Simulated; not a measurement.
The gradient vanishes at this geometry of [SiFCl2]+ (point group C2v).

```xyz
4

Si    -0.0376     0.0000     0.0573
F     -0.8812     0.0000     1.3407
Cl    -0.9686     0.0000    -1.6376
Cl     1.8875     0.0000     0.2396
```
Charge +1, spin multiplicity 1.

Problem. Is this stationary point a minimum or a saddle point for PBE0-D3(BJ)/def2-TZVP, restricted? Give the evidence from the Hessian.

Solution. Minimum. Modes (cm⁻¹): 190, 261, 275, 533, 797, 1070. The finite-difference Hessian keeps the D3 coordination weights fixed.
